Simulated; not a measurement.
def2 core potentials replace the inner electrons of Sn.

Z-matrix (Å, degrees):
```
Si
H 1 1.5119
Si 1 2.3547 2 110.11
H 3 1.5089 1 109.94 2 59.65
H 3 1.5089 4 108.42 1 120.22
Si 3 2.3558 4 109.84 5 120.04
H 6 1.5120 3 109.25 4 -59.59
Si 1 2.3563 2 108.08 3 -119.79
H 8 1.5123 1 108.03 2 59.38
Si 8 2.3533 9 109.29 1 -120.14
H 10 1.5112 8 109.16 9 -59.24
Si 10 2.3532 11 110.34 8 -121.53
H 12 1.5092 10 109.52 11 -61.34
H 12 1.5096 13 108.15 10 -120.31
Si 1 2.3563 2 108.08 8 -120.41
H 15 1.5123 1 108.03 2 -59.38
Si 15 2.3533 16 109.29 1 120.14
H 17 1.5112 15 109.16 16 59.24
Si 17 2.3532 18 110.34 15 121.53
H 19 1.5092 17 109.52 18 61.34
H 19 1.5096 20 108.15 17 120.31
Si 8 2.3572 9 109.10 1 118.52
H 22 1.5092 8 108.87 9 -54.58
H 22 1.5095 23 108.11 8 -119.45
Si 15 2.3572 16 109.10 1 -118.52
H 25 1.5092 15 108.87 16 54.58
H 25 1.5095 26 108.11 15 119.45
Si 25 2.3586 26 108.93 27 118.66
H 28 1.5124 25 108.51 26 -54.09
Si 28 2.3525 29 109.81 22 -119.87
H 30 1.5084 28 110.34 29 -59.84
H 30 1.5084 31 108.34 28 -120.89
Sn 30 2.5881 31 110.20 32 -120.63
H 33 1.7349 30 112.54 31 59.75
```
Charge 0, spin multiplicity 1.

Problem. Predict the HOMO, HOMO–LUMO gap, LUMO, vertical ionisation energy (Delta-SCF), dipole moment and total energy from PBE0-D3(BJ)/def2-SVP // PBE-D3(BJ)/def2-SVP.

Solution. 
The HOMO is -7.24 eV, the HOMO–LUMO gap is 5.99 eV and the LUMO is -1.26 eV. The vertical ionisation energy (Delta-SCF) comes out as 8.39 eV and the dipole moment is 0.25 D. The total energy is -3987.2171 Ha.
